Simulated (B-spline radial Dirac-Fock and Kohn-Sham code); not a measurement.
# Core-hole lifetimes of Hs

System: atomic hassium, 1s2 2s2 2p6 3s2 3p6 3d10 4s2 4p6 4d10 4f14 5s2 5p6 5d10 5f14 6s2 6p6 6d6 7s2 (predicted ground configuration).

Calculated with a radial finite-basis atomic code, using independent-particle radiative and Coulomb Auger rates from relativistic LDA hole-state orbitals, with Dirac-Fock energies.

Partial widths are in eV. Coster-Kronig decay leaves a hole in the same principal shell; its rates are the weakest part of the model, often 1.5 to 2.5 times too large and more for N holes. Holes without an open Auger channel, or with an unreliable SCF state, are not listed.

| hole | radiative | Auger | Coster-Kronig | total | fluorescence yield | lifetime (fs) |
| --- | --- | --- | --- | --- | --- | --- |
| K (1s) | 171 | 2.99 | 0 | 174 | 0.983 | 0.00379 |
| L1 (2s) | 5.83 | 2.51 | 12.4 | 20.7 | 0.282 | 0.0318 |
| L2 (2p1/2) | 9.44 | 3.19 | 2.44 | 15.1 | 0.626 | 0.0437 |
| L3 (2p3/2) | 7.54 | 5.59 | 0 | 13.1 | 0.575 | 0.0501 |
| M1 (3s) | 0.338 | 2.07 | 19.2 | 21.6 | 0.0157 | 0.0305 |
| M2 (3p1/2) | 0.328 | 2.13 | 15.0 | 17.4 | 0.0188 | 0.0378 |
| M3 (3p3/2) | 0.369 | 3.50 | 10.4 | 14.3 | 0.0257 | 0.0460 |
| M4 (3d3/2) | 0.525 | 4.86 | 0.645 | 6.03 | 0.0871 | 0.109 |
| M5 (3d5/2) | 0.472 | 5.28 | 0 | 5.75 | 0.0821 | 0.114 |
| N1 (4s) | 0.0280 | 0.810 | 13.8 | 14.7 | 0.00191 | 0.0449 |
| N2 (4p1/2) | 0.0314 | 0.858 | 16.0 | 16.9 | 0.00186 | 0.0389 |
| N3 (4p3/2) | 0.0195 | 1.04 | 10.2 | 11.3 | ? | ? |
| N4 (4d3/2) | 0.0144 | 1.24 | 5.17 | 6.43 | 0.00224 | 0.102 |
| N5 (4d5/2) | 0.0114 | 1.40 | 5.67 | 7.08 | 0.00162 | 0.0930 |
| N6 (4f5/2) | 0.000531 | 1.31 | 0.00675 | 1.31 | 0.000404 | 0.501 |
| N7 (4f7/2) | 0.000455 | 1.38 | 0 | 1.38 | 0.000330 | 0.478 |

Problem. What are the fluorescence yield and the lifetime of the N3 (4p3/2) hole?

Solution. The yield is the radiative width over the total, 0.00173, and the lifetime is ħ/Γ = 0.0584 fs.
